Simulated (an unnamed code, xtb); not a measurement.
GFN2-xTB against PBE0-D3(BJ) for [BCl4]−, multiplicity 1. Each level is taken at its own relaxed geometries (xtb for GFN2-xTB; the unnamed code for the rest; where no basis is named, def2-TZVPD; DFT functionals carry a dispersion term only where D3 is named).

The structure compared is the lowest at PBE0-D3(BJ) among those that both levels reach and that pass the checks made (modes over 15 cm⁻¹, clear bonding, no singlet with degenerate open orbitals and, where defined, T1 under 0.022 for singlets or 0.03 for open shells and <S²> within 0.1 of the pure value). Its geometry at PBE0-D3(BJ):

```xyz
5

B      0.0000     0.0000     0.0000
Cl     0.0000     0.0000     1.8611
Cl     1.7546     0.0000    -0.6204
Cl    -0.8773     1.5195    -0.6203
Cl    -0.8773    -1.5195    -0.6203
```
Charge -1, spin multiplicity 1.

```tsv
quantity	GFN2-xTB	PBE0-D3(BJ)	GFN2-xTB − PBE0-D3(BJ)
mean Cl–B bond (Å)	1.849	1.861	-0.012
highest mode (cm⁻¹)	544	697	-153
harmonic zero-point energy (kcal/mol)	4.38	5.23	-0.85
```

The ab initio and DFT runs are restricted. Only some starts were tried; other isomers or loose complexes may lie lower. Modes are matched by rank, not by symmetry. 

PBE0-D3(BJ) is itself an approximate functional, so these are differences between two approximations. Differences are taken before rounding.
Bonds are judged by distance (1.2 times the sum of covalent radii, 1.32 for bridging hydrogen, 1.5 where pieces are held stiffly; atoms across a flat four-ring of two O, N, S or halogen bridges, and doubly bridged s-block atoms, are not joined).
